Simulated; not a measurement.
C2H6F2Si can be A, `CC[SiH](F)F`, or B, `CC(F)[SiH2]F`.

Computed with an electronic-structure code on PBE0-D4/def2-TZVP structures; ΔE is electronic, products minus reactants. CCSD(T)/CBS adds triple-zeta CCSD(T) − MP2 to the extrapolated MP2 energy (def2 sets, frozen cores). DFT in def2-TZVPP. B3LYP here is the variant with VWN-RPA as its local correlation; programs differ in this. One conformer a species, not always the lowest.

**Question.** Which isomer does CCSD(T)/CBS put lower? Give the gap. (Estimate.)

**Answer.** The program gave: A, by 61.9 kcal/mol.

**Question.** Give E(B) − E(A) in kcal/mol with B3LYP-D4, r2SCAN-D4, B2PLYP, CCSD(T)/def2-TZVPP, PBE-D4, B3LYP, PBE0-D4. (Estimate.)

**Answer.** The calculation gave: B3LYP-D4 59.2, r2SCAN-D4 60.5, B2PLYP 60.9, CCSD(T)/def2-TZVPP 61.3, PBE-D4 57.1, B3LYP 59.0, PBE0-D4 59.2. None reverses the order clearly.

Largest T1 diagnostic: 0.011.

From PBE to PBE0 (25 % exact exchange), in def2-TZVPP and without D4, E(B) − E(A) moves by +2.1 kcal/mol.

Wall times of runs on species here (11 atoms): PBE-D4/def2-TZVPP single point (2 runs), 2 to 2.7 s each; CCSD(T)/def2-TZVPP single point (2 runs), 2.2 to 3.4 min each. They ran on 4 threads of Arm Neoverse V1 or Arm Neoverse V2. The hosts were shared with other jobs. The program was a development build.
